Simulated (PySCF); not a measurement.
Isomers of C5H10O4Si.

All values: PBE0/pcSseg-1 (PySCF) at GFN2-xTB geometries, gas phase, one conformer each.

(1) Rank by the highest Hirshfeld charge on any atom, lowest value first.
A. `[CH3:1][C:2](=[O:3])[O:4][SiH:5]1[O:6][CH2:7][CH2:8][CH2:9][O:10]1` with C1–C2–O4–Si5 -179°, C2–O4–Si5–O6 -98°, O4–Si5–O6–C7 -143°, Si5–O6–C7–C8 47°, O6–C7–C8–C9 -60°, C7–C8–C9–O10 61°
B. `[CH3:1][CH2:2][C@:3]1([O:4][CH:5]=[O:6])[CH2:7][O:8][SiH2:9][O:10]1` with C1–C2–C3–O4 -62°, C2–C3–O4–C5 175°, C3–O4–C5–O6 5°
C. `[CH3:1][O:2][C:3](=[O:4])[O:5][C@@H:6]([SiH3:7])[CH2:8][CH:9]=[O:10]` with C1–O2–C3–O4 -2°, O2–C3–O5–C6 -179°, C3–O5–C6–Si7 159°, O5–C6–C8–C9 -160°, C6–C8–C9–O10 17°
D. `[CH3:1][CH2:2][CH2:3][O:4][C:5](=[O:6])[C:7](=[O:8])[O:9][SiH3:10]` with C1–C2–C3–O4 178°, C2–C3–O4–C5 87°, C3–O4–C5–O6 0°, O4–C5–C7–O8 -36°, C5–C7–O9–Si10 177°

(2) Rank by LUMO energy, lowest first.
A. `[CH3:1][CH:2]([CH3:3])[O:4][C:5](=[O:6])[C:7](=[O:8])[O:9][SiH3:10]` with C1–C2–O4–C5 -83°, C2–O4–C5–O6 -1°, O4–C5–C7–O8 0°, C5–C7–O9–Si10 180°
B. `[CH3:1][C:2](=[O:3])[O:4][SiH:5]1[O:6][CH2:7][CH2:8][CH2:9][O:10]1` with C1–C2–O4–Si5 -179°, C2–O4–Si5–O6 -98°, O4–Si5–O6–C7 -143°, Si5–O6–C7–C8 47°, O6–C7–C8–C9 -60°, C7–C8–C9–O10 61°
C. `[CH3:1][CH2:2][CH2:3][O:4][C:5](=[O:6])[C:7](=[O:8])[O:9][SiH3:10]` with C1–C2–C3–O4 178°, C2–C3–O4–C5 87°, C3–O4–C5–O6 0°, O4–C5–C7–O8 -36°, C5–C7–O9–Si10 177°
D. `[CH3:1][O:2][C:3](=[O:4])[O:5][C@@H:6]([SiH3:7])[CH2:8][CH:9]=[O:10]` with C1–O2–C3–O4 -2°, O2–C3–O5–C6 -179°, C3–O5–C6–Si7 159°, O5–C6–C8–C9 -160°, C6–C8–C9–O10 17°
E. `[CH3:1][CH2:2][C@:3]1([O:4][CH:5]=[O:6])[CH2:7][O:8][SiH2:9][O:10]1` with C1–C2–C3–O4 -62°, C2–C3–O4–C5 175°, C3–O4–C5–O6 5°

(3) Rank by HOMO–LUMO gap, lowest first.
A. `[CH3:1][CH2:2][CH2:3][O:4][C:5](=[O:6])[C:7](=[O:8])[O:9][SiH3:10]` with C1–C2–C3–O4 178°, C2–C3–O4–C5 87°, C3–O4–C5–O6 0°, O4–C5–C7–O8 -36°, C5–C7–O9–Si10 177°
B. `[CH3:1][O:2][C:3](=[O:4])[O:5][C@@H:6]([SiH3:7])[CH2:8][CH:9]=[O:10]` with C1–O2–C3–O4 -2°, O2–C3–O5–C6 -179°, C3–O5–C6–Si7 159°, O5–C6–C8–C9 -160°, C6–C8–C9–O10 17°
C. `[CH3:1][CH:2]([CH3:3])[O:4][C:5](=[O:6])[C:7](=[O:8])[O:9][SiH3:10]` with C1–C2–O4–C5 -83°, C2–O4–C5–O6 -1°, O4–C5–C7–O8 0°, C5–C7–O9–Si10 180°
D. `[CH3:1][C:2](=[O:3])[O:4][SiH:5]1[O:6][CH2:7][CH2:8][CH2:9][O:10]1` with C1–C2–O4–Si5 -179°, C2–O4–Si5–O6 -98°, O4–Si5–O6–C7 -143°, Si5–O6–C7–C8 47°, O6–C7–C8–C9 -60°, C7–C8–C9–O10 61°

## Answers

(1) C (+0.280 e), D (+0.404 e), B (+0.460 e), A (+0.500 e).

(2) A (-1.67 eV), C (-1.43 eV), D (-1.20 eV), E (-0.06 eV), B (0.18 eV).

(3) C (6.21 eV), A (6.51 eV), B (6.73 eV), D (8.09 eV).

All values together:

```
                    SMILES  μ (D)  HOMO (eV)  LUMO (eV)  lowest IAO charge (e)  highest IAO charge (e)  lowest Hirshfeld charge (e)  highest Hirshfeld charge (e)
       CC(=O)O[SiH]1OCCCO1   3.23      -7.91       0.18             -0.654 (O)             +1.491 (Si)                   -0.257 (O)                   +0.500 (Si)
   CC(C)OC(=O)C(=O)O[SiH3]   0.53      -7.88      -1.67             -0.555 (O)             +0.857 (Si)                   -0.243 (O)                   +0.404 (Si)
     CCCOC(=O)C(=O)O[SiH3]   1.45      -7.95      -1.43             -0.557 (O)             +0.854 (Si)                   -0.244 (O)                   +0.404 (Si)
COC(=O)O[C@@H]([SiH3])CC=O   2.84      -7.94      -1.20             -0.519 (O)              +0.662 (C)                   -0.273 (O)                   +0.280 (Si)
   CC[C@]1(OC=O)CO[SiH2]O1   2.01      -8.10      -0.06             -0.643 (O)             +1.212 (Si)                   -0.241 (O)                   +0.460 (Si)
```

Conformers: `[CH3:1][C:2](=[O:3])[O:4][SiH:5]1[O:6][CH2:7][CH2:8][CH2:9][O:10]1` with C1–C2–O4–Si5 -179°, C2–O4–Si5–O6 -98°, O4–Si5–O6–C7 -143°, Si5–O6–C7–C8 47°, O6–C7–C8–C9 -60°, C7–C8–C9–O10 61°; `[CH3:1][CH:2]([CH3:3])[O:4][C:5](=[O:6])[C:7](=[O:8])[O:9][SiH3:10]` with C1–C2–O4–C5 -83°, C2–O4–C5–O6 -1°, O4–C5–C7–O8 0°, C5–C7–O9–Si10 180°; `[CH3:1][CH2:2][CH2:3][O:4][C:5](=[O:6])[C:7](=[O:8])[O:9][SiH3:10]` with C1–C2–C3–O4 178°, C2–C3–O4–C5 87°, C3–O4–C5–O6 0°, O4–C5–C7–O8 -36°, C5–C7–O9–Si10 177°; `[CH3:1][O:2][C:3](=[O:4])[O:5][C@@H:6]([SiH3:7])[CH2:8][CH:9]=[O:10]` with C1–O2–C3–O4 -2°, O2–C3–O5–C6 -179°, C3–O5–C6–Si7 159°, O5–C6–C8–C9 -160°, C6–C8–C9–O10 17°; `[CH3:1][CH2:2][C@:3]1([O:4][CH:5]=[O:6])[CH2:7][O:8][SiH2:9][O:10]1` with C1–C2–C3–O4 -62°, C2–C3–O4–C5 175°, C3–O4–C5–O6 5°.

Timing: 5 timed runs behind this (PBE0/pcSseg-1 NMR shielding; inputs of 20 atoms) needed 38 s to 2.1 min of wall time each (median 70 s), on one thread of various Arm Neoverse and Intel Xeon processors (where recorded). Some hosts were shared with other jobs.
